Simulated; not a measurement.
Stepwise reaction of `NB(S)S` with methanol, as a gas-phase model of exchange steps in deposition or etching. ΔE in kJ/mol; ΔG adds harmonic PBE0-D4 terms to CCSD(T)/CBS, at 1 bar.

Calculated with an electronic-structure code (gas phase, PBE0-D4/def2-TZVP geometries, no zero-point term in ΔE). CCSD(T)/CBS is the MP2 limit (def2-TZVPP, def2-QZVPP) plus CCSD(T) − MP2 in def2-TZVPP, frozen cores. This one scheme is used for every species. Functionals use def2-TZVPP. B3LYP here is the variant with VWN-RPA as its local correlation; programs differ in this. One conformer a species, not always the lowest.

```json
{"step": "1", "reaction": "`NB(S)S` + CH₃OH → `COB(N)S` + H₂S", "PBE-D4": "-45.0", "B3LYP-D4": "-55.6", "ωB97M-V": "-55.5", "CCSD(T)/CBS": "-51.8", "ΔG(500 K)": "-53.8"}
{"step": "2", "reaction": "`COB(N)S` + CH₃OH → `COB(N)OC` + H₂S", "PBE-D4": "-50.2", "B3LYP-D4": "-62.9", "ωB97M-V": "-63.5", "CCSD(T)/CBS": "-60.9", "ΔG(500 K)": "-60.5"}
```

Q: By hand: ΔE of the 2 steps together at CCSD(T)/CBS.

A: (-51.8) + (-60.9) = -112.7 kJ/mol, or -56.3 kJ/mol a step.

In ΔE each step is lower than the one before. All are downhill at CCSD(T)/CBS. ΔG lies between -60.5 and -53.8 kJ/mol a step. PBE-D4 differs from CCSD(T)/CBS by 6.8 to 10.7 kJ/mol a step. Isolated molecules leave out the surface, adducts and barriers. Largest T1 diagnostic: 0.012.

Wall times of runs on species here (3 to 14 atoms): PBE-D4/def2-TZVPP single point (5 runs), 0.2 to 2.7 s each; PBE0-D4/def2-TZVP vibrational analysis (5 runs), 2.9 s to 2.3 min each. They ran on 2 to 8 threads of AMD EPYC 7R13 or Arm Neoverse V1 (where recorded). Some hosts were shared with other jobs. The program was a development build.
